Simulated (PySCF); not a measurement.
PySCF input for CuH, SMILES [CuH] (connectivity only; charge and spin as stated), neutral, multiplicity 1, PBE/def2-TZVPD. Geometry optimised at PBE0-D3(BJ)/def2-TZVPD. The spin state was assumed, not searched.

```python
import numpy as np
from pyscf import gto, scf, dft, lo
from pyscf.data import radii
from pyscf.prop.polarizability import rks as pol

mol = gto.M(
    atom='''
    Cu    0.00000000    0.00000000   -0.04951387
    H     0.00000000    0.00000000    1.43590210
    ''',
    basis='def2-TZVPD',
    charge=0,
    spin=0,
    symmetry=True,
    symmetry_subgroup='C2v',
    max_memory=1600,
    verbose=4,
)
mf = dft.RKS(mol, xc='pbe').density_fit(auxbasis='def2-universal-jkfit')
mf.grids.level = 3
mf.conv_tol = 1e-10
mf.max_cycle = 100
mf.kernel()
mf.analyze()

# [left out here: the lines that compute and print the populations, bond orders and multipoles]
```

Output:

```
PySCF version 2.14.0

[INPUT] verbose = 4
[INPUT] num. atoms = 2
[INPUT] num. electrons = 30
[INPUT] charge = 0
[INPUT] spin (= nelec alpha-beta = 2S) = 0
[INPUT] symmetry True subgroup C2v
[INPUT] Mole.unit = angstrom
[INPUT] Symbol           X                Y                Z      unit          X                Y                Z       unit  Magmom
[INPUT]  1 Cu     0.000000000000   0.000000000000  -0.049513870000 AA    0.000000000000   0.000000000000  -0.093567653667 Bohr   0.0
[INPUT]  2 H      0.000000000000   0.000000000000   1.435902100000 AA    0.000000000000   0.000000000000   2.713461710688 Bohr   0.0

nuclear repulsion = 10.3312064947572
point group symmetry = Coov, use subgroup C2v
symmetry origin: [ 0.00000000e+00  0.00000000e+00 -8.18881321e-09]
symmetry axis x: [1. 0. 0.]
symmetry axis y: [0. 1. 0.]
symmetry axis z: [0. 0. 1.]
num. orbitals of irrep A1 = 26
num. orbitals of irrep A2 = 5
num. orbitals of irrep B1 = 13
num. orbitals of irrep B2 = 13
number of shells = 21
number of NR pGTOs = 106
number of NR cGTOs = 57
basis = def2-TZVPD
ecp = {}


[settings echo left out]
init E= -1640.39727715663
HOMO (B1) = -0.0121221575118931  LUMO (B2) = -0.0121221575118948  gap/eV = -0.00000

WARN: B1 HOMO -0.0121221575118931 > system LUMO -0.0121221575118948


WARN: B2 LUMO -0.0121221575118948 < system HOMO -0.0121221575118931

cycle= 1 E= -1625.85385456903  delta_E= 14.5  |g|= 9.74  |ddm|= 3.42
HOMO (A1) = -2.12859521485783  LUMO (B2) = -1.82152748183661  gap/eV = 8.35574
cycle= 2 E= -1623.61517901119  delta_E= 2.24  |g|= 12.7  |ddm|= 11.9
HOMO (A1) = -0.838027485693603  LUMO (A1) = -0.591481389397321  gap/eV = 6.70886
cycle= 3 E= -1638.84045404479  delta_E= -15.2  |g|= 4.37  |ddm|= 9.78
HOMO (A1) = -0.303287857399514  LUMO (A1) = -0.17131695274385  gap/eV = 3.59111
cycle= 4 E= -1640.67382468248  delta_E= -1.83  |g|= 1.45  |ddm|=  6.7
HOMO (A1) = -0.23576005585909  LUMO (A1) = -0.11439988372452  gap/eV = 3.30238
cycle= 5 E= -1640.69746206865  delta_E= -0.0236  |g|= 0.848  |ddm|= 1.15
HOMO (A1) = -0.230938657028023  LUMO (A1) = -0.105438424356213  gap/eV = 3.41504
cycle= 6 E= -1640.79028876268  delta_E= -0.0928  |g|= 0.434  |ddm|= 1.47
HOMO (A1) = -0.199675269444666  LUMO (A1) = -0.103451857804089  gap/eV = 2.61837
cycle= 7 E= -1640.8447103951  delta_E= -0.0544  |g|= 0.0752  |ddm|= 0.481
HOMO (A1) = -0.199223325008017  LUMO (A1) = -0.106648494951993  gap/eV = 2.51909
cycle= 8 E= -1640.84551233222  delta_E= -0.000802  |g|= 0.0264  |ddm|= 0.0546
HOMO (A1) = -0.200713260669163  LUMO (A1) = -0.106869643414369  gap/eV = 2.55361
cycle= 9 E= -1640.84557699897  delta_E= -6.47e-05  |g|= 0.00211  |ddm|= 0.012
HOMO (A1) = -0.200963197666621  LUMO (A1) = -0.107042388626036  gap/eV = 2.55572
cycle= 10 E= -1640.84557739849  delta_E= -4e-07  |g|= 0.000808  |ddm|= 0.00144
HOMO (A1) = -0.200922179357883  LUMO (A1) = -0.107032975838285  gap/eV = 2.55486
cycle= 11 E= -1640.84557747312  delta_E= -7.46e-08  |g|= 4.01e-05  |ddm|= 0.000567
HOMO (A1) = -0.200922794894308  LUMO (A1) = -0.107030395553785  gap/eV = 2.55494
cycle= 12 E= -1640.84557747352  delta_E= -3.99e-10  |g|= 4.85e-06  |ddm|= 4.38e-05
HOMO (A1) = -0.200923319825894  LUMO (A1) = -0.107030643641377  gap/eV = 2.55495
cycle= 13 E= -1640.84557747353  delta_E= -8.19e-12  |g|= 1.66e-06  |ddm|= 4.19e-06
HOMO (A1) = -0.20092282306867  LUMO (A1) = -0.107030470685211  gap/eV = 2.55494
Extra cycle  E= -1640.84557747352  delta_E= 8.41e-12  |g|= 7.57e-06  |ddm|= 3.46e-06
converged SCF energy = -1640.84557747352
**** SCF Summaries ****
Total Energy =                       -1640.845577473521189
Nuclear Repulsion Energy =              10.331206494757156
One-electron Energy =                -2307.395563022245369
Two-electron Energy =                  656.218779053967069
Two-electron Coulomb Energy =          723.448733611740067
DFT Exchange-Correlation Energy =      -67.229954557773027
HOMO-LUMO gap [eV] =                     2.554941045032186
Wave-function symmetry = A1
occupancy for each irrep:     A1   A2   B1   B2
                               8    1    3    3
**** MO energy ****
MO #1 (A1 #1), energy= -321.510142434069 occ= 2
MO #2 (A1 #2), energy= -38.2833867042732 occ= 2
MO #3 (A1 #3), energy= -33.5766689725956 occ= 2
MO #4 (B1 #1), energy= -33.5728891425288 occ= 2
MO #5 (B2 #1), energy= -33.5728891426978 occ= 2
MO #6 (A1 #4), energy= -4.11122972656337 occ= 2
MO #7 (A1 #5), energy= -2.65329702573683 occ= 2
MO #8 (B1 #2), energy= -2.64252568303217 occ= 2
MO #9 (B2 #2), energy= -2.64252568342931 occ= 2
MO #10 (A1 #6), energy= -0.296007591430484 occ= 2
MO #11 (B1 #3), energy= -0.222185207859734 occ= 2
MO #12 (B2 #3), energy= -0.222185208094332 occ= 2
MO #13 (A1 #7), energy= -0.213249516565145 occ= 2
MO #14 (A2 #1), energy= -0.213249510867286 occ= 2
MO #15 (A1 #8), energy= -0.20092282306867 occ= 2
MO #16 (A1 #9), energy= -0.107030470685211 occ= 0
MO #17 (B1 #4), energy= -0.0260457010225119 occ= 0
MO #18 (B2 #4), energy= -0.0260457010648434 occ= 0
MO #19 (A1 #10), energy= 0.0531731191078766 occ= 0
MO #20 (A1 #11), energy= 0.071858172211817 occ= 0
MO #21 (A1 #12), energy= 0.125184013069633 occ= 0
MO #22 (B1 #5), energy= 0.133605078608096 occ= 0
MO #23 (B2 #5), energy= 0.133605078563757 occ= 0
MO #24 (B1 #6), energy= 0.155725987120562 occ= 0
MO #25 (B2 #6), energy= 0.155725987082342 occ= 0
MO #26 (A1 #13), energy= 0.166770501302432 occ= 0
MO #27 (A2 #2), energy= 0.16677050591324 occ= 0
MO #28 (A1 #14), energy= 0.263733406837089 occ= 0
MO #29 (B1 #7), energy= 0.306425932149471 occ= 0
MO #30 (B2 #7), energy= 0.30642593211709 occ= 0
MO #31 (A1 #15), energy= 0.410804005672748 occ= 0
MO #32 (A1 #16), energy= 0.426424474441577 occ= 0
MO #33 (B1 #8), energy= 0.813140964872939 occ= 0
MO #34 (B2 #8), energy= 0.813140964791356 occ= 0
MO #35 (A2 #3), energy= 0.840639835858138 occ= 0
MO #36 (A1 #17), energy= 0.840639939569277 occ= 0
MO #37 (A1 #18), energy= 0.973698344243749 occ= 0
MO #38 (B1 #9), energy= 1.63661727829421 occ= 0
MO #39 (B2 #9), energy= 1.63661727828003 occ= 0
MO #40 (A1 #19), energy= 1.82733244216374 occ= 0
MO #41 (B2 #10), energy= 2.08784047239229 occ= 0
MO #42 (B1 #10), energy= 2.08784047260296 occ= 0
MO #43 (A1 #20), energy= 2.2028164724854 occ= 0
MO #44 (A1 #21), energy= 2.53466212595885 occ= 0
MO #45 (A1 #22), energy= 3.02206444951036 occ= 0
MO #46 (A2 #4), energy= 3.53392266166447 occ= 0
MO #47 (A1 #23), energy= 3.53392277298527 occ= 0
MO #48 (B1 #11), energy= 3.54024447409994 occ= 0
MO #49 (B2 #11), energy= 3.54024447392719 occ= 0
MO #50 (A1 #24), energy= 3.66165529267292 occ= 0
MO #51 (A2 #5), energy= 5.64028095238915 occ= 0
MO #52 (A1 #25), energy= 5.64028096167372 occ= 0
MO #53 (B1 #12), energy= 5.64258476837429 occ= 0
MO #54 (B2 #12), energy= 5.64258476813675 occ= 0
MO #55 (B1 #13), energy= 5.6465114375626 occ= 0
MO #56 (B2 #13), energy= 5.64651143756261 occ= 0
MO #57 (A1 #26), energy= 5.76385994144552 occ= 0
 ** Mulliken pop on meta-lowdin orthogonal AOs  **
 ** Mulliken pop  **
pop of  0 Cu 1s           1.99999
pop of  0 Cu 2s           1.99974
pop of  0 Cu 3s           1.99930
pop of  0 Cu 4s           0.99674
pop of  0 Cu 5s           0.01210
pop of  0 Cu 6s           0.00085
pop of  0 Cu 2px          1.99996
pop of  0 Cu 2py          1.99996
pop of  0 Cu 2pz          1.99996
pop of  0 Cu 3px          1.99991
pop of  0 Cu 3py          1.99991
pop of  0 Cu 3pz          1.99982
pop of  0 Cu 4px          0.00060
pop of  0 Cu 4py          0.00060
pop of  0 Cu 4pz          0.00564
pop of  0 Cu 5px          0.00007
pop of  0 Cu 5py          0.00007
pop of  0 Cu 5pz          0.00029
pop of  0 Cu 6px          0.00000
pop of  0 Cu 6py          0.00000
pop of  0 Cu 6pz          0.00034
pop of  0 Cu 3dxy         1.99624
pop of  0 Cu 3dyz         1.99406
pop of  0 Cu 3dz^2        1.85016
pop of  0 Cu 3dxz         1.99406
pop of  0 Cu 3dx2-y2      1.99624
pop of  0 Cu 4dxy         0.00164
pop of  0 Cu 4dyz         0.00228
pop of  0 Cu 4dz^2        0.00110
pop of  0 Cu 4dxz         0.00228
pop of  0 Cu 4dx2-y2      0.00164
pop of  0 Cu 5dxy         0.00204
pop of  0 Cu 5dyz         0.00238
pop of  0 Cu 5dz^2        0.00114
pop of  0 Cu 5dxz         0.00238
pop of  0 Cu 5dx2-y2      0.00204
pop of  0 Cu 6dxy         0.00006
pop of  0 Cu 6dyz         0.00006
pop of  0 Cu 6dz^2        0.00008
pop of  0 Cu 6dxz         0.00006
pop of  0 Cu 6dx2-y2      0.00006
pop of  0 Cu 4f-3         0.00000
pop of  0 Cu 4f-2         0.00001
pop of  0 Cu 4f-1         0.00001
pop of  0 Cu 4f+0         0.00001
pop of  0 Cu 4f+1         0.00001
pop of  0 Cu 4f+2         0.00001
pop of  0 Cu 4f+3         0.00000
pop of  1 H 1s            1.12806
pop of  1 H 2s            0.00040
pop of  1 H 3s            0.00074
pop of  1 H 2px           0.00067
pop of  1 H 2py           0.00067
pop of  1 H 2pz           0.00336
pop of  1 H 3px           0.00000
pop of  1 H 3py           0.00000
pop of  1 H 3pz           0.00017
 [note: PySCF takes these on meta-Lowdin orbitals]
 ** Mulliken atomic charges  **
charge of    0Cu =      0.13408
charge of    1H =     -0.13408
Dipole moment(X, Y, Z, Debye):  0.00000,  0.00000, -2.30788
Mulliken charges [-0.1675  0.1675] spin [0. 0.]
lowdin charges [ 0.2026 -0.2026] spin [0. 0.]
meta_lowdin charges [ 0.1341 -0.1341] spin [0. 0.]
IAO charges [ 0.1772 -0.1772] spin [0. 0.]
bond order Cu1-H2: Mayer 0.974, Wiberg (Lowdin) 1.195
dipole / D [ 0.      0.     -2.3079] traceless quadrupole (Buckingham) / D A [[-0.1931  0.      0.    ]
 [ 0.     -0.1931  0.    ]
 [ 0.      0.      0.3863]]
ESP charges [ 0.2945 -0.2945]
Isotropic polarizability 34.0993001889
Polarizability anisotropy 6.07655367531
```

The calculation finished and met its thresholds.

Cost: very roughly 5 core-seconds.
